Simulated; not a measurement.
Isoelectronic series with 18 electrons, each ion in its NIST ground configuration. Calculated with a radial shooting solver on a logarithmic mesh with Libxc functionals: non-relativistic Kohn-Sham, BLYP, spin-polarised, spherical densities, point nucleus. Total energies (hartree) and orbital eigenvalues (eV) (* marks an orbital that is empty in some or all of the ions):

ion    configuration  E (hartree)        4s*        3d*         3p         3s
Ir59+           [Ar]  -13165.9391  -3382.788  -5900.123  -6154.748  -6316.524
Pb64+           [Ar]  -15019.3804  -3942.451  -6886.437  -7160.377  -7334.715
Fr69+           [Ar]  -16995.0474  -4544.626  -7948.368  -8241.611  -8428.512
U74+            [Ar]  -19092.9394  -5189.312  -9085.912  -9398.448  -9597.911
Bk79+           [Ar]  -21313.0561  -5876.507  -10299.06  -10630.89  -10842.91
No84+           [Ar]  -23655.3969  -6606.210  -11587.82  -11938.92  -12163.51
Bh89+           [Ar]  -26119.9617  -7378.421  -12952.18  -13322.55  -13559.70

Timing: 7 timed runs behind this needed 0.08 s of wall time each, on one thread (processor not recorded).
